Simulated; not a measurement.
No III, 100 electrons, occupied as [Rn] 5f14. Calculated with a radial shooting solver on a logarithmic mesh with Libxc functionals: scalar-relativistic Kohn-Sham, BLYP, spin-polarised, spherical densities, point nucleus.

Normalised radial functions P(r) = r R(r), r in bohr:

```
   r/bohr * 6p (the largest magnitude, 0.936, reaches the edge; | marks zero)
0.0004936                             *
0.0005792                             *
0.0006743                             *
0.0007913                             *
0.0009286                             *
 0.001081                             *
 0.001269                             *
 0.001489                             *
 0.001733                             *
 0.002034                             *
 0.002387                             *
 0.002779                             *
 0.003261                             |*
 0.003796                             |*
 0.004455                             |*
 0.005228                             |*
 0.006086                             |*
 0.007142                             | *
 0.008381                             | *
 0.009757                             |  *
  0.01145                             |  *
  0.01344                             |   *
  0.01564                             |   *
  0.01836                             |    *
  0.02154                             |    *
  0.02508                             |    *
  0.02943                             |    *
  0.03454                             |   *
   0.0402                             |  *
  0.04718                             |*
  0.05537                            *|
  0.06446                          *  |
  0.07564                       *     |
  0.08806                      *      |
   0.1033                      *      |
   0.1213                        *    |
   0.1412                            *|
   0.1657                             |   *
   0.1944                             |       *
   0.2263                             |         *
   0.2656                             |       *
   0.3117                             |  *
   0.3628                         *   |
   0.4258                  *          |
   0.4997               *             |
   0.5817                 *           |
   0.6826                        *    |
   0.8011                             |     *
   0.9326                             |               *
    1.094                             |                      *
    1.284                             |                          *
    1.495                             |                         *
    1.755                             |                      *
    2.043                             |                 *
    2.397                             |           *
    2.813                             |      *
    3.275                             |   *
    3.843                             | *
     4.51                             |*
     5.25                             *
    6.161                             *
     7.23                             *
    8.417                             *
    9.877                             *
```

6p: eigenvalue -40.633 eV, 4 radial nodes at r = 0.0517, 0.147, 0.332, 0.735 bohr, <r> = 1.55 bohr, 90 % of the charge inside 2.26 bohr.

Time and hardware: the run behind this needed 0.54 s of wall time on one thread (processor not recorded).
